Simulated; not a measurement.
Hf III, 70 electrons, occupied as [Kr] 4d10 4f14 5s2 5p5.75 5d2 5f0.25 (fractional occupations, a model configuration).

Method: Dirac Kohn-Sham, PBE, spin-unpolarised, spherical densities, point nucleus; open shells fill j = l - 1/2 first; computed with a radial shooting solver on a logarithmic mesh with Libxc functionals.

Energy parts (eV):
| part | energy |
|---|---|
| total | -410796.35 |
| kinetic | 459620.93 |
| electron-nucleus | -1021980.46 |
| Hartree | 159978.23 |
| exchange-correlation | -8415.05 |

Orbitals (lengths in bohr, moments of r in powers of bohr):
orbital  occ.  eigenvalue (eV)   <1/r>      <r^2>       <r^4>
1s1/2       2        -65218.84   83.85  0.0004949   6.619e-07
2s1/2       2        -11160.65   20.32   0.007581   0.0001002
2p1/2       2        -10659.00   20.28   0.005432  0.00006068
2p3/2       4        -9467.026   17.23   0.006639  0.00008643
3s1/2       2        -2556.187   7.454    0.04967    0.003730
3p1/2       2        -2334.022   7.367    0.04570    0.003311
3p3/2       4        -2078.572   6.581    0.05237    0.004305
3d3/2       4        -1703.004   6.472    0.04080    0.002955
3d5/2       6        -1647.299   6.284    0.04263    0.003202
4s1/2       2        -528.8131   3.124     0.2477     0.08928
4p1/2       2        -437.8248   3.013     0.2567     0.09862
4p3/2       4        -379.3814   2.739     0.2932      0.1287
4d3/2       4        -229.9702   2.519     0.3244      0.1713
4d5/2       6        -219.2688   2.453     0.3385      0.1866
5s1/2       2         -84.0598   1.183      1.446       3.102
5p1/2       2         -58.2585   1.051      1.802       5.018
5p3/2    3.75         -50.4041  0.9566      2.115       6.943
4f5/2       6         -35.0546   1.936     0.5763      0.8787
4f7/2       8         -33.3073   1.905     0.5999      0.9651
5d3/2       2         -18.5968  0.6357      4.843       42.10
6s1/2       0         -18.5379  0.4294      9.817       141.6
5d5/2       0         -17.9840  0.6164      5.124       47.03
6p1/2       0         -13.5266  0.3563      14.13       296.6
6p3/2       0         -12.6118  0.3332      16.06       379.7
6d3/2       0          -7.0134  0.2249      37.74        2070
6d5/2       0          -6.9192  0.2221      38.85        2188
5f5/2    0.25          -5.1323  0.1818      46.62        3322
5f7/2       0          -5.1276  0.1816      46.77        3340

The highest occupied level is 5f5/2 at -5.132 eV. The configuration is held as typed, so some empty levels lie below it. The density falls to 0.001 e/bohr^3 at r = 3.71 bohr.

The run behind this took 0.26 s on one thread (processor not recorded).
